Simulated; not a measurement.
Rh+, configuration [Ar] 3d10 4s1 4p6 4d8 5p1 (not the ground configuration).

Method: scalar-relativistic Kohn-Sham, Wu-Cohen GGA, spin-polarised, spherical densities, finite nucleus; open shells are filled with parallel spins first (spin-orbit coupling, left out, can overturn this in heavy ions); Fermi nuclear charge, rms radius 4.4945 fm; computed with a radial shooting solver on a logarithmic mesh with Libxc functionals.

Energy parts (hartree):
part                        energy
total                  -4779.97535
kinetic                 4950.04775
electron-nucleus      -11514.66344
Hartree                 1921.92487
exchange-correlation    -137.28453

Orbitals (lengths in bohr, moments of r in powers of bohr):
orbital  occ.  eigenvalue (hartree)      <r>      <r^4>
1s up       1             -847.1606  0.03263  5.369e-06
1s down     1             -847.1495  0.03263  5.369e-06
2s up       1             -123.3489   0.1420  0.0009699
2s down     1             -123.3286   0.1419  0.0009697
2p up       3             -110.6408   0.1237  0.0006943
2p down     3             -110.6231   0.1237  0.0006942
3s up       1             -22.54588   0.3908    0.04701
3s down     1             -22.52614   0.3907    0.04691
3p up       3             -18.36678   0.3906    0.05081
3p down     3             -18.34571   0.3904    0.05064
3d up       5             -11.67390   0.3704    0.05096
3d down     5             -11.64906   0.3701    0.05064
4s up       1              -3.62506   0.9719      1.718
4s down     0              -3.52507   0.9729      1.733
4p up       3              -2.43197    1.065      2.654
4p down     3              -2.33446    1.069      2.702
4d up       5              -0.73638    1.424      11.47
4d down     3              -0.65143    1.444      12.36
5p up       1              -0.30799    3.465      297.3
5p down     0              -0.25356    3.555      335.5

The highest occupied level is 5p up at -8.381 eV. The configuration is held as typed, so some empty levels lie below it. Summed over all electrons, <r^2> = 45.50 bohr^2, which gives a Langevin (diamagnetic) susceptibility term of -36 x 10^-6 cm^3/mol. Spin moment in Bohr magnetons: 4.

The run behind this needed 0.22 s on one thread (processor not recorded).
